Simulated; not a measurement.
One change: `[BH2][Sb]([CH3])[CH3]` becomes `[CH3][Sb]([CH3])[OH]`.

PBE0-D4/def2-TZVP geometries, multiplicity 1. Each molecule was computed in one conformer, which needn't be the lowest.

Elements past krypton have def2 core potentials.

```csv
property,`[BH2][Sb]([CH3])[CH3]`
size of the dipole moment (PBE/def2-TZVPP) / D,1.17
size of the dipole moment (ωB97M-V/def2-TZVPP) / D,0.93
size of the dipole moment (B3LYP/def2-TZVPP) / D,0.98
LUMO energy (ωB97M-V/def2-TZVPP) / eV,-0.23
HOMO energy (PBE/def2-TZVPP) / eV,-5.41
HOMO energy (PBE0/def2-TZVPP) / eV,-6.33
```

(1) Give the same properties after the change, and the shifts. (Best estimate.)

Results:

(1) The calculation gave: 
| property | `[CH3][Sb]([CH3])[OH]` | shift |
| --- | --- | --- |
| size of the dipole moment (PBE/def2-TZVPP) / D | 1.14 | -0.03 |
| size of the dipole moment (ωB97M-V/def2-TZVPP) / D | 1.35 | 0.42 |
| size of the dipole moment (B3LYP/def2-TZVPP) / D | 1.34 | 0.36 |
| LUMO energy (ωB97M-V/def2-TZVPP) / eV | 1.11 | 1.34 |
| HOMO energy (PBE/def2-TZVPP) / eV | -5.65 | -0.24 |
| HOMO energy (PBE0/def2-TZVPP) / eV | -6.70 | -0.37 |

With PBE0 the HOMO falls by 0.37 eV and the LUMO rises by 1.53 eV, so the gap widens by about 1.90 eV. PBE moves the HOMO by -0.24 eV and ωB97M-V by -0.45 eV. Dipoles are sizes alone; their direction can turn.

B3LYP here is the variant with VWN-RPA as its local correlation; programs differ in this.

Spin–orbit coupling is left out; it splits and shifts lone-pair levels of the heavy atoms by tenths of an eV.

Positive LUMOs are unbound, so they and the gaps depend on the basis.

Wall-clock times of runs on species here (11 to 12 atoms): PBE0-D4/def2-TZVPP single point (2 runs), 2.1 to 3 s each; wB97M-V/def2-TZVPP single point (2 runs), 9 to 11 s each; PBE0-D4/def2-TZVP relaxation (2 runs), 21 to 27 s each. They ran on 4 threads of AMD EPYC 7R43 or Arm Neoverse V2. The hosts were shared, and the program was a development build.
